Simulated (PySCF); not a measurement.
Zero-point energy (kcal/mol) of eight boron compounds: PBE-D3(BJ) beside PBE0-D3(BJ), computed with PySCF for isolated molecules in the bases named; differences from unrounded values. The eight are the first of their class met in an unordered collection, after screening for sound electronic states; none was chosen by its value. Each level has its own optimised geometry.

| molecule | basis | PBE0-D3(BJ) | PBE-D3(BJ) | difference |
|---|---|---|---|---|
| C3H5BO3, SMILES B(O)(O)C1COC=1 | def2-SVP | 55.80 | … | … |
| B(Me)2(OMe) (C3H9BO), SMILES COB(C)C | def2-SVP | 75.41 | … | … |
| 2-hydroxy-3H-oxaborole (C3H5BO2), SMILES C1OB(O)CC=1 | def2-SVP | 53.00 | 51.09 | -1.91 |
| B(CCH)(Cl)(OMe) (C3H4BClO), SMILES C#CB(Cl)OC | def2-SVP | 42.63 | 41.14 | -1.49 |
| C₂H₅BO₃, SMILES CC(=O)OBO | def2-SVP | 50.55 | 48.69 | -1.87 |
| B(Cl)(OH)(OEt) (C2H6BClO2), SMILES CCOB(O)Cl | def2-SVP | 58.10 | 56.10 | -2.00 |
| C2H8BNO, SMILES B(OC)NC | def2-SVP | 70.03 | 67.66 | -2.37 |
| B(Me)2(OH)(NH3) (C2H10BNO), SMILES CB(C)O.N (of its parts, which are bonded in the computed structure), neutral, multiplicity 1 | def2-SVP | 82.85 | … | … |

Question: What belongs in the gaps? (Estimate from the structure and the level; the computed values follow.)

Answer: 
- B(Me)2(OMe) (C3H9BO), SMILES COB(C)C, PBE-D3(BJ): 73.04
- B(Me)2(OMe) (C3H9BO), SMILES COB(C)C, difference: -2.37
- B(Me)2(OH)(NH3) (C2H10BNO), SMILES CB(C)O.N (of its parts, which are bonded in the computed structure), neutral, multiplicity 1, PBE-D3(BJ): 80.11
- B(Me)2(OH)(NH3) (C2H10BNO), SMILES CB(C)O.N (of its parts, which are bonded in the computed structure), neutral, multiplicity 1, difference: -2.74
- C3H5BO3, SMILES B(O)(O)C1COC=1, PBE-D3(BJ): 53.62
- C3H5BO3, SMILES B(O)(O)C1COC=1, difference: -2.18

PBE-D3(BJ) lies below PBE0-D3(BJ) in 8 and above it in 0 of the eight; the mean signed difference is -2.12 and the largest -2.74 kcal/mol.
